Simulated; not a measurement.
Reactions of FH3N2OW, SMILES `[NH]=[W](=[NH])([OH])[F]`.

Isolated molecules relaxed with PBE0-D4/def2-TZVP; ΔE leaves out vibrations. CCSD(T)/CBS is the MP2 limit (def2-TZVPP, def2-QZVPP) plus CCSD(T) − MP2 in def2-TZVPP, frozen cores. This one scheme is used for every species. DFT in def2-TZVPP. Elements past krypton have def2 core potentials. For Ge, Te, W outer-core shells are correlated without core-valence functions, which leaves a few kJ/mol of doubt a bond. Scalar relativity is left out up to krypton. One conformer a species, not always the lowest.

```json
{"reaction": "`[NH]=[W](=[NH])([OH])[F]` + `BN` → `[NH]=[W](=[NH])([NH2])[OH]` + `BF`", "HF/CBS(def2) (kJ/mol)": "51", "MP2/CBS(def2) (kJ/mol)": "49", "r2SCAN-D4 (kJ/mol)": "68"}
{"reaction": "`[NH]=[W](=[NH])([OH])[F]` + `CBCF` → `[CH3][W](=[NH])(=[NH])[OH]` + `FBCF`", "HF/CBS(def2) (kJ/mol)": "-7", "MP2/CBS(def2) (kJ/mol)": "-13", "r2SCAN-D4 (kJ/mol)": "6"}
{"reaction": "`[NH]=[W](=[NH])([OH])[F]` + `N#COCO` → `[NH]=[W](=[NH])([OH])[OH]` + `N#COCF`", "HF/CBS(def2) (kJ/mol)": "38", "MP2/CBS(def2) (kJ/mol)": "37", "r2SCAN-D4 (kJ/mol)": "43"}
{"reaction": "`[NH]=[W](=[NH])([OH])[F]` + `N[CH2][GeH3]` → `[NH]=[W](=[NH])([NH2])[F]` + `O[CH2][GeH3]`", "HF/CBS(def2) (kJ/mol)": "37", "MP2/CBS(def2) (kJ/mol)": "38", "r2SCAN-D4 (kJ/mol)": "41"}
{"reaction": "`[NH]=[W](=[NH])([OH])[F]` + `C[SiH2][TeH]` → `[CH3][W](=[NH])(=[NH])[F]` + `O[SiH2][TeH]`", "HF/CBS(def2) (kJ/mol)": "5", "MP2/CBS(def2) (kJ/mol)": "3", "r2SCAN-D4 (kJ/mol)": "17"}
```

Q: Give the CCSD(T)/CBS values in the same order. (Estimate.)

A: Computed: 52, -11, 36, 36, 6 kJ/mol.

Largest T1 diagnostic: 0.020, for `[NH]=[W](=[NH])([OH])[OH]`.

Wall times of runs on species here (4 to 11 atoms): PBE0-D4/def2-TZVPP single point (16 runs), 0.3 to 5.5 s each on 2 to 4 threads; CCSD(T)/def2-TZVPP single point (16 runs), 0.8 s to 8.8 min each on 2 to 4 threads, plus one NVIDIA H100 GPU for one of the runs. They ran on various AMD EPYC, Arm Neoverse and Intel Xeon processors (where recorded). Some hosts and some GPUs were shared with other jobs. The program was a development build.
